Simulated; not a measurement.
Computed with an electronic-structure code on PBE0-D4/def2-TZVP structures; ΔE is electronic, products minus reactants. CCSD(T)/CBS is the MP2 limit (def2-TZVPP, def2-QZVPP) plus CCSD(T) − MP2 in def2-TZVPP, frozen cores. DFT in def2-TZVPP. B3LYP here is the variant with VWN-RPA as its local correlation; programs differ in this. For Se outer-core shells are correlated without core-valence functions, which leaves a few kJ/mol of doubt a bond. Scalar relativity is left out up to krypton. One conformer a species, not always the lowest.

`[SeH][SiH2][SeH]` + `C=CCN` → `C=CC(N)[SeH]` + `[SiH3][SeH]`  (formal exchange of groups at the Se–Si bond)

```json
{"level": "PBE-D4", "ΔE (kcal/mol)": "22.2", "difference from CCSD(T)/CBS": "-0.5"}
{"level": "r2SCAN-D4", "ΔE (kcal/mol)": "22.9", "difference from CCSD(T)/CBS": "0.2"}
{"level": "PBE0-D4", "ΔE (kcal/mol)": "23.3", "difference from CCSD(T)/CBS": "0.6"}
{"level": "B3LYP-D4", "ΔE (kcal/mol)": "22.1", "difference from CCSD(T)/CBS": "-0.6"}
{"level": "ωB97X-V", "ΔE (kcal/mol)": "22.4", "difference from CCSD(T)/CBS": "-0.3"}
{"level": "ωB97M-V", "ΔE (kcal/mol)": "22.7", "difference from CCSD(T)/CBS": "0.0"}
{"level": "B2PLYP", "ΔE (kcal/mol)": "22.4", "difference from CCSD(T)/CBS": "-0.3"}
{"level": "PBE", "ΔE (kcal/mol)": "22.7", "difference from CCSD(T)/CBS": "0.0"}
{"level": "r2SCAN", "ΔE (kcal/mol)": "23.1", "difference from CCSD(T)/CBS": "0.4"}
{"level": "PBE0", "ΔE (kcal/mol)": "23.7", "difference from CCSD(T)/CBS": "1.0"}
{"level": "B3LYP", "ΔE (kcal/mol)": "22.8", "difference from CCSD(T)/CBS": "0.1"}
{"level": "HF/def2-TZVPP", "ΔE (kcal/mol)": "24.5", "difference from CCSD(T)/CBS": "1.8"}
{"level": "MP2/def2-TZVPP", "ΔE (kcal/mol)": "21.4", "difference from CCSD(T)/CBS": "-1.3"}
{"level": "SCS-MP2/def2-TZVPP", "ΔE (kcal/mol)": "21.2", "difference from CCSD(T)/CBS": "-1.5"}
{"level": "CCSD/def2-TZVPP", "ΔE (kcal/mol)": "21.9", "difference from CCSD(T)/CBS": "-0.8"}
{"level": "CCSD(T)/def2-TZVPP", "ΔE (kcal/mol)": "21.3", "difference from CCSD(T)/CBS": "-1.4"}
{"level": "HF/def2-QZVPP", "ΔE (kcal/mol)": "24.5", "difference from CCSD(T)/CBS": "1.8"}
{"level": "MP2/def2-QZVPP", "ΔE (kcal/mol)": "22.2", "difference from CCSD(T)/CBS": "-0.5"}
{"level": "SCS-MP2/def2-QZVPP", "ΔE (kcal/mol)": "22.0", "difference from CCSD(T)/CBS": "-0.7"}
{"level": "HF/CBS(def2)", "ΔE (kcal/mol)": "24.5", "difference from CCSD(T)/CBS": "1.8"}
{"level": "MP2/CBS(def2)", "ΔE (kcal/mol)": "22.8", "difference from CCSD(T)/CBS": "0.1"}
{"level": "CCSD/CBS(def2)", "ΔE (kcal/mol)": "23.3", "difference from CCSD(T)/CBS": "0.6"}
{"level": "CCSD(T)/CBS", "ΔE (kcal/mol)": "22.7", "difference from CCSD(T)/CBS": "0"}
```

Largest T1 diagnostic among the species: 0.010.

In def2-TZVPP, CCSD(T) changes the Hartree–Fock value by −3.1 kcal/mol (the triples alone add −0.6 kcal/mol) and MP2 changes it by −3.1 kcal/mol. The D4 term adds −0.7 kcal/mol with B3LYP and −0.4 kcal/mol with PBE0; it sums over pairs of atoms, weighted by their polarisabilities, and B3LYP, whose exchange is more repulsive, gets the larger term.

CCSD(T)/CBS has its own doubt, a few kJ/mol and more with outer-core shells, so smaller differences from it don't rank the levels.

Wall times of runs on species here (6 to 12 atoms): PBE-D4/def2-TZVPP single point (4 runs), 1.1 to 2 s each; r2SCAN-D4/def2-TZVPP single point (4 runs), 2 to 3.1 s each; wB97X-V/def2-TZVPP single point (4 runs), 3.4 to 5.5 s each; B97M-V/def2-TZVPP single point (3 runs), 3.2 to 6 s each; MP2/def2-QZVPP single point (4 runs), 7.5 to 18 s each; PBE0-D4/def2-TZVP vibrational analysis (3 runs), 33 to 86 s each. They ran on 2 to 4 threads of AMD EPYC 9B45 or Arm Neoverse V2 (where recorded). Some hosts were shared with other jobs. The program was a development build.
